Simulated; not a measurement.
Program: an electronic-structure code.

Input:

```yaml
crystal:
  periodic: [false, false, false]
  atoms:
    - { symbol: Sn, position_ang: [0.371148, 0.047582, -0.183241] }
    - { symbol: H, position_ang: [0.331172, -0.121035, 1.534136] }
    - { symbol: H, position_ang: [2.019353, -0.071163, -0.702121] }
    - { symbol: H, position_ang: [-0.251559, 1.580918, -0.654417] }
    - { symbol: H, position_ang: [-0.522962, -1.229778, -0.919919] }
    - { symbol: S, position_ang: [-3.241824, 0.12245, 1.123352] }
    - { symbol: H, position_ang: [-3.125942, -1.213663, 0.891848] }
    - { symbol: H, position_ang: [-2.564986, 0.01189, 2.29936] }
basis:
  gaussian: { orbitals: def2-SVP }
hamiltonian:
  xc: pbe
  dispersion: d4
neb:
  order_check: false
  images: 9
  f_tol: 0.03
  max_iterations: 8
  final_atoms:
    - { symbol: Sn, position: [-0.45115612, 0.05703908, -0.80023364] }
    - { symbol: H, position: [-0.43693581, -0.04953229, 3.42580094] }
    - { symbol: H, position: [0.82028286, -0.3555896, 0.29416834] }
    - { symbol: H, position: [-0.28139045, 1.66784712, -1.38623377] }
    - { symbol: H, position: [-0.52843814, -1.08042126, -2.09920135] }
    - { symbol: S, position: [-2.59495472, 0.08222907, 0.39029883] }
    - { symbol: H, position: [-2.53875388, -1.24924257, 0.68253669] }
    - { symbol: H, position: [-0.97425373, 0.05487144, 2.88186195] }
  initial_path: idpp
```

Launched with:

```bash
$ dft run input.yaml --threads 1 --pin off --max-ram 2048MiB --backend cpu --events-out ev --progress --plain --runs-dir out
```

**Question.** What happens when this is run?

**Answer.** The input was rejected before any iteration.

```
Error: 8 input errors — fix all and re-run
  1. invalid value for `neb.final_atoms`: atom 0 takes position alone, and under basis.gaussian position_ang alone
  2. invalid value for `neb.final_atoms`: atom 1 takes position alone, and under basis.gaussian position_ang alone
  3. invalid value for `neb.final_atoms`: atom 2 takes position alone, and under basis.gaussian position_ang alone
  4. invalid value for `neb.final_atoms`: atom 3 takes position alone, and under basis.gaussian position_ang alone
  5. invalid value for `neb.final_atoms`: atom 4 takes position alone, and under basis.gaussian position_ang alone
  6. invalid value for `neb.final_atoms`: atom 5 takes position alone, and under basis.gaussian position_ang alone
  7. invalid value for `neb.final_atoms`: atom 6 takes position alone, and under basis.gaussian position_ang alone
  8. invalid value for `neb.final_atoms`: atom 7 takes position alone, and under basis.gaussian position_ang alone
```

The PBE-D4/def2-SVP path search behind this (8 atoms in its input) lasted 0.02 s of wall time on one thread of Arm Neoverse V2. The host was shared with other jobs. The program was a development build.
